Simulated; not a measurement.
Species: No4+. Configuration: [Rn] 5f12 (the NIST ground configuration). All-electron calculation, Dirac Kohn-Sham, PBE, spin-unpolarised, spherical densities, point nucleus; open shells fill j = l - 1/2 first. Program: a radial shooting solver on a logarithmic mesh with Libxc functionals.

Spin-orbit splittings of the eigenvalues, e(l+1/2) - e(l-1/2), with zeta = 2 splitting/(2l+1) and mean radii in bohr:

\begin{tabular}{lrrrrr}
shell & occ. & splitting (eV) & zeta (eV) & <r> j=l-1/2 & <r> j=l+1/2 \\ \hline
2p & 6 & 6500 & 4333 & 0.03802 & 0.04974 \\
3p & 6 & 1538 & 1025 & 0.1168 & 0.1377 \\
3d & 10 & 289.9 & 116.0 & 0.1180 & 0.1240 \\
4p & 6 & 421.3 & 280.9 & 0.2665 & 0.3060 \\
4d & 10 & 73.68 & 29.47 & 0.2991 & 0.3103 \\
4f & 14 & 20.71 & 5.917 & 0.2921 & 0.2974 \\
5p & 6 & 111.1 & 74.08 & 0.5607 & 0.6429 \\
5d & 10 & 16.35 & 6.539 & 0.6983 & 0.7256 \\
5f & 12 & 2.584 & 0.7384 & 0.9641 & 0.9906 \\
6p & 6 & 18.89 & 12.60 & 1.294 & 1.529 \\
\end{tabular}

Time and hardware: the run behind this needed 0.2 s (wall time) on one thread (processor not recorded).
